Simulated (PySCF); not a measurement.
C3H5BF3N.
SMILES with atom numbers: `[BH3-:1][N+:2]#[C:3][CH2:4][C:5]([F:6])([F:7])[F:8]` (hydrogens: H9, H10, H11 on B1; H12, H13 on C4)

The calculation used PySCF 2.14.0, density-fitted response routines, TDDFT PBE0/def2-SVPD, vertical, gas phase, core orbitals frozen in the response. Isolated species at its PBE0-D3(BJ)/def2-SVP geometry, gas phase. Torsions of this conformer, `[BH3-:1][N+:2]#[C:3][CH2:4][C:5]([F:6])([F:7])[F:8]`: C3–C4–C5–F6 179°.

Each state is given a Gaussian of 0.4 eV full width at half maximum, with ε(max) = 2.175×10⁸ f / Δν̃ (Δν̃ the width in cm⁻¹). The width is an assumption, not a result. The curve ends short of the highest state used, and states not computed would add to its high-energy end.

(E (eV), ε (L mol⁻¹ cm⁻¹)): (4.71, 0), (4.75, 0), (4.80, 1), (4.85, 2), (4.89, 5), (4.94, 10), (4.99, 20), (5.04, 38), (5.08, 62), (5.13, 110), (5.18, 186), (5.23, 299), (5.27, 422), (5.32, 613), (5.37, 836), (5.41, 1019), (5.46, 1222), (5.51, 1359), (5.56, 1398), (5.60, 1351), (5.65, 1205), (5.70, 993), (5.75, 755), (5.79, 573), (5.84, 379), (5.89, 236), (5.94, 150), (5.98, 129), (6.03, 184), (6.08, 396), (6.12, 767), (6.17, 1675), (6.22, 3378), (6.27, 6257), (6.31, 9628), (6.36, 15267)

Question: Where are the band maxima, and which computed states make them?

Answer: 223 nm (5.55 eV), ε about 1400, made up of S2 (79%) and S3 (19%) (ε in L mol⁻¹ cm⁻¹; maxima over ε = 5, shares over 10%). At its high-energy end, 6.36 eV, the curve is still rising (ε about 15000, from S4). The states used: S1 5.31 eV (f 0.0011); S2 5.54 eV (f 0.016); S3 5.64 eV (f 0.0045); S4 6.60 eV (f 0.618); S5 6.90 eV (f 0.0085); S6 6.96 eV (f 0.078).

Question: On this curve, what absorbance would a 10⁻³ mol/L sample give at 222 nm over a 1 cm path?

Answer: 222 nm is 5.585 eV, where ε is about 1400 L mol⁻¹ cm⁻¹, so A = ε c l ≈ 1.4 (Beer–Lambert, with the gas-phase spectrum and the assumed width).

Question: Coming from long wavelengths, where does ε first pass 100 L mol⁻¹ cm⁻¹?

Answer: At about 242 nm (5.12 eV), 0.18 eV below S1.

Question: What would ε be at 5.55 eV, the highest of these maxima, with half the width (0.2 eV)?

Answer: About 2560 L mol⁻¹ cm⁻¹ against 1400, a factor of about 1.8; a lone state at its own centre would give exactly 2.

Timing: the TDDFT PBE0/def2-SVPD run behind this (13 atoms in its input) took 72 s of wall time on one thread (processor not recorded).
